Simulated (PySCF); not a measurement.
ethylene carbonate (C3H4O3), singlet, at a GFN2-xTB geometry; PBE0/6-31G run with PySCF.

A correct input:

PySCF was given this input:
```python
from pyscf import gto, scf, dft

mol = gto.M(
    atom='''
O     2.02364805   -0.10196367   -0.02219553
C     0.84129222   -0.04238941   -0.00922736
O     0.02528031   -1.10906625    0.06015929
C    -1.32923011   -0.70405933    0.05664352
C    -1.25265770    0.83415051   -0.02832517
O     0.13529665    1.10097540   -0.06192051
H    -1.80468390   -1.05510197    0.97634301
H    -1.82913313   -1.15234299   -0.80606914
H    -1.71042935    1.23221471   -0.93778897
H    -1.68598012    1.32945573    0.84462318
''',
    basis='6-31g',
    verbose=4,
)

mf = dft.RKS(mol)
mf.xc = 'pbe0'
mf.kernel()
mf.analyze()
```

It converges to -341.88820 Eh.

Edit:
```diff
 mf.xc = 'pbe0'
-mf.kernel()
-mf.analyze()
+mf.kernel
+print('E =', mf.e_tot)
```

Problem. Predict the outcome of the edited job.

Solution. mf.kernel was named but not called. No SCF is run; the script ends without an error and prints an energy of 0.

Edit:
```diff
 mf = dft.RKS(mol)
-mf.xc = 'pbe0'
+mf.xc = 'pe0'
 mf.kernel()
```

Problem. What happens when this is run?

Solution. The functional is misspelt as pe0. The program stops before any SCF cycle: `KeyError: "LibXCFunctional: name 'PE0' not found."`.

Edit:
```diff
     atom='''
-O     2.02364805   -0.10196367   -0.02219553
-C     0.84129222   -0.04238941   -0.00922736
-O     0.02528031   -1.10906625    0.06015929
-C    -1.32923011   -0.70405933    0.05664352
-C    -1.25265770    0.83415051   -0.02832517
-O     0.13529665    1.10097540   -0.06192051
-H    -1.80468390   -1.05510197    0.97634301
-H    -1.82913313   -1.15234299   -0.80606914
-H    -1.71042935    1.23221471   -0.93778897
-H    -1.68598012    1.32945573    0.84462318
+O     3.82414059   -0.19268341   -0.04194347
+C     1.58981189   -0.08010438   -0.01743718
+O     0.04777286   -2.09583147    0.11368458
+C    -2.51188086   -1.33047931    0.10704074
+C    -2.36717998    1.57631601   -0.05352681
+O     0.25567361    2.08054198   -0.11701281
+H    -3.41035831   -1.99385376    1.84502089
+H    -3.45656066   -2.17761265   -1.52324991
+H    -3.23224303    2.32854833   -1.77216432
+H    -3.18604068    2.51230722    1.59610649
 ''',
```

Problem. Predict the outcome of the edited job.

Solution. Coordinates in bohr were typed where the program reads ångström. The run doesn't converge: `SCF not converged.`.

Edit:
```diff
     basis='6-31g',
+    charge=1,
 )
```

Problem. Predict the outcome of the edited job.

Solution. The charge was typed as 1. The program stops before any SCF cycle: `RuntimeError: Electron number 45 and spin 0 are not consistent`.
